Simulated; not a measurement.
Reactions of C$_{2}$H$_{3}$ClFNOSi, SMILES `C[Si](F)(Cl)N=C=O`.

Calculated with an electronic-structure code (gas phase, PBE0-D4/def2-TZVP geometries, no zero-point term in ΔE). CBS: MP2 limit from def2 TZ/QZ plus the TZ coupled-cluster correction, frozen cores. This one scheme is used for every species. Functionals use def2-TZVPP. For Br, Ge outer-core shells are correlated without core-valence functions, which leaves a few kJ/mol of doubt a bond. Scalar relativity is left out up to krypton. One conformer a species, not always the lowest.

```
                                                                                           reaction  CCSD(T)/CBS(def2) (kJ/mol)
                     `C[Si](F)(Cl)N=C=O` + `[SiH3]N[SiH3]` → `CN([SiH3])[SiH3]` + `O=C=N[SiH](F)Cl`                         100
                                             `C[Si](F)(Cl)N=C=O` + HBr → `C[Si](F)(Cl)Br` + `N=C=O`                           ?
                                              `C[Si](F)(Cl)N=C=O` + H₂S → `C[Si](F)(S)Cl` + `N=C=O`                          43
`C[Si](F)(Cl)N=C=O` + `[CH3][GeH]([CH3])[C]#N` → `[CH3][Ge]([CH3])([CH3])[C]#N` + `O=C=N[SiH](F)Cl`                          20
                  `C[Si](F)(Cl)N=C=O` + `O[SiH2]C[SiH2]O` → `C[SiH](F)N=C=O` + `O[SiH2]C[SiH](O)Cl`                         -11
```

Task: Fill in the missing values. (Best estimate.)

Result: The calculation gave: `C[Si](F)(Cl)N=C=O` + HBr → `C[Si](F)(Cl)Br` + `N=C=O`: +6.9 kJ/mol.

Largest T1 diagnostic: 0.018, for `N=C=O`.

Wall-clock times of runs on species here (2 to 15 atoms): PBE0-D4/def2-TZVPP single point (14 runs), 0.25 to 12 s each on 2 to 4 threads, plus one NVIDIA H100 GPU for 3 of the runs; PBE0-D4/def2-TZVP vibrational analysis (12 runs), 2.9 s to 6 min each on 2 to 4 threads, plus one NVIDIA H100 GPU for 2 of the runs. They ran on various AMD EPYC, Arm Neoverse and Intel Xeon processors (where recorded). Some hosts and some GPUs were shared, and the program was a development build.
